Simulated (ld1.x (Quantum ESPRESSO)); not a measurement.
## Mn RRKJ: all-electron and pseudo phase curves

```
Element                 : manganese (Mn)
Generator               : ld1.x (Quantum ESPRESSO) 7.5
Type                    : norm-conserving RRKJ (Kleinman–Bylander form)
Functional              : BLYP
Relativity              : scalar-relativistic
Frozen core             : [Ne]
Valence charge          : 15
Reference configuration : 3s2 3p6 3d5 4s1 4p1
Partial waves           : 3s (bound): rc 1.30 bohr; 3d (bound): rc 1.10 bohr; 3p (bound): rc 1.10 bohr
Local potential         : the p channel
Core correction         : Bessel-smoothed model core inside 0.55 bohr
rho0                    : 0.02
```

Occupied shells without a wave of their own: 4p, 4s. They enter only through the test configuration that unscreens the potential, and ld1.x also counts them in the model core charge.

The phase is arctan(r·u′/u) with u = r·R(r), unwrapped; energies in Ry, scanned from -8 to 5 Ry. A pole is an energy at which the radial function vanishes at the test radius. The pseudo phase is shifted by a multiple of π to meet the all-electron one at the reference energy, and phase errors are pseudo minus all-electron; the curves can meet again beyond the range given. Levels narrower than the energy grid can be missing from the lists of poles.

| channel | radius (bohr) | reference energy (Ry) | poles, all-electron | poles, pseudo | unbroken range about the reference energy with phases within 0.05 rad | phase error 1 Ry above the reference energy (rad) |
| --- | --- | --- | --- | --- | --- | --- |
| s | 1.40 | -6.41 | -5.13 | -5.13 | the whole range | -0.000 |
| p | 1.40 | -4.12 | -2.56 | -2.57 | below 4.9 | -0.000 |
| d | 1.40 | -0.61 | 1.33 | 1.35 | the whole range | +0.001 |

ld1.x takes every shell without a wave as core, so the model core holds the 4p, 4s electrons as well and exchange and correlation see them twice. This cancels in the reference configuration, but the file is broken for other ones, and its errors say nothing about a proper core correction.

Phases in the d channel:

```tsv
E (Ry)	all-electron	pseudo
-8.00	1.307	1.308
-7.52	1.298	1.298
-7.04	1.287	1.287
-6.56	1.274	1.275
-6.08	1.260	1.260
-5.60	1.243	1.244
-5.12	1.223	1.224
-4.64	1.199	1.200
-4.16	1.168	1.169
-3.68	1.129	1.129
-3.20	1.074	1.075
-2.72	0.995	0.997
-2.24	0.869	0.871
-1.76	0.643	0.644
-1.28	0.194	0.195
-0.80	-0.505	-0.505
-0.32	-1.030	-1.030
0.16	-1.298	-1.298
0.64	-1.446	-1.444
1.12	-1.539	-1.536
1.60	-1.605	-1.602
2.08	-1.656	-1.652
2.56	-1.700	-1.694
3.04	-1.739	-1.732
3.52	-1.776	-1.768
4.00	-1.814	-1.803
4.48	-1.855	-1.840
4.96	-1.899	-1.880
```

Cost: the run behind this took 1.1 s (wall time) on one thread (processor not recorded).
